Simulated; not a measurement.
Reactions of `B[SiH2][CH2][InH2]`.

Isolated molecules relaxed with PBE0-D4/def2-TZVP; ΔE leaves out vibrations. CCSD(T)/CBS is the MP2 limit (def2-TZVPP, def2-QZVPP) plus CCSD(T) − MP2 in def2-TZVPP, frozen cores. This one scheme is used for every species. def2 core potentials past Kr. For As, In outer-core shells are correlated without core-valence functions, which leaves a few kJ/mol of doubt a bond. Scalar relativity is left out up to krypton. One conformer a species, not always the lowest.

Q: Order these by ΔE at CCSD(T)/CBS, lowest first. (An estimate is asked.)
A. `B[SiH2][CH2][InH2]` + `CBS` → `BSBC` + `[SiH3][CH2][InH2]`
B. `B[SiH2][CH2][InH2]` + `BO` → `BO[SiH2]B` + `[CH3][InH2]`
C. `B[SiH2][CH2][InH2]` + `C=C=N` → `BN=C=C` + `[SiH3][CH2][InH2]`
D. `B[SiH2][CH2][InH2]` + NH₃ → `[NH2][InH2]` + `B[SiH2]C`
E. `B[SiH2][CH2][InH2]` + `[AsH3]` → `B[AsH2]` + `[SiH3][CH2][InH2]`
F. `B[SiH2][CH2][InH2]` + `B1CO1` → `[InH2][B]1CO1` + `B[SiH2]C`
G. `B[SiH2][CH2][InH2]` + HCl → `[Cl][InH2]` + `B[SiH2]C`

A: C (-143.4 kJ/mol), G (-132.6 kJ/mol), A (-92.9 kJ/mol), B (-63.2 kJ/mol), E (-44.8 kJ/mol), D (-23.2 kJ/mol), F (-7.0 kJ/mol).

Largest T1 diagnostic: 0.017, for `BN=C=C`.

Wall times of runs on species here (2 to 12 atoms): PBE0-D4/def2-TZVPP single point (18 runs), 0.2 to 4.9 s each; PBE0-D4/def2-TZVP vibrational analysis (17 runs), 1.5 s to 3.3 min each. They ran on 2 to 4 threads of various AMD EPYC, Arm Neoverse and Intel Xeon processors (where recorded). Some hosts were shared, and the program was a development build.
